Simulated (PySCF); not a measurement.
(F3Sn)2NMe, CH₃F₆NSn₂.
Bonds: Sn1–F2, Sn1–F3, Sn1–F4, Sn1–N5, N5–C6, N5–Sn7, Sn7–F8, Sn7–F9, Sn7–F10. Hydrogens: H11, H12, H13 on C6.

Level of theory: PySCF, PBE0-D3(BJ)/def2-SVP geometry optimisation, gas phase, def2 core potentials past Kr.

Question: List the bond lengths, angles and torsions at this level.

Answer: 
| bond | length (bohr) |
| --- | --- |
| Sn1–F2 and 3 like bonds | 3.608 |
| Sn1–F4 | 3.745 |
| Sn1–N5 | 3.731 |
| N5–C6 | 2.753 |
| N5–Sn7 | 3.856 |
| C6–H11, C6–H12, C6–H13 | 2.081 |
| Sn7–F10 | 3.646 |

Bonds in one row agree within 0.02 bohr and their mean is given. A selection of angles:
| angle | degrees |
| --- | --- |
| F2–Sn1–F3 | 103.3 |
| F2–Sn1–F4 | 108.5 |
| F2–Sn1–N5 | 123.7 |
| F4–Sn1–N5 | 84.2 |
| Sn1–N5–C6 | 129.7 |
| Sn1–N5–Sn7 | 107.1 |
| C6–N5–Sn7 | 123.0 |
| N5–Sn7–F8 | 118.3 |
| N5–Sn7–F9 | 119.0 |
| N5–Sn7–F10 | 97.0 |
| F8–Sn7–F9 | 112.7 |
| F9–Sn7–F10 | 102.4 |

Torsions: F2–Sn1–N5–C6 -75° (synclinal); Sn1–N5–Sn7–F8 71° (synclinal).

Sn7 and F4 aren't drawn bonded (3 bonds apart) but lie 2.38 Å from each other; Cordero's covalent radii sum to 1.96 Å. The F–Sn distances run from 1.907 Å (Sn1–F2) to 1.982 Å (Sn1–F4), a spread of 0.075 Å. Of the pairs four or more bonds apart, those above aside, F10···H12 is among the closest relative to their van der Waals radii: 2.39 Å, 90 % of the sum of Bondi's values. Sn1 (tin bonded to 3 F and N) has angles from 84.2° to 124.1°. The 2 N–Sn bonds span 1.974 Å (Sn1–N5) to 2.040 Å (N5–Sn7), a spread of 0.066 Å. N5 (nitrogen bonded to C and 2 Sn) is planar (angles 129.7°, 123.0° and 107.1°, sum 359.8°, 0.04 Å off the plane of its three neighbours).

Point group: near Cs, missed by 0.20 Å at most; the miss may be what the optimiser left on a soft mode. PBE0-D3(BJ)/def2-SVP frequencies: not computed here.

Run time: the PBE0-D3(BJ)/def2-SVP geometry optimisation behind this (13 atoms in its input) took 9.5 min of wall time on one thread of Arm Neoverse V2, with a peak memory of 0.86 GiB. The host was shared with other jobs, which can slow a run.
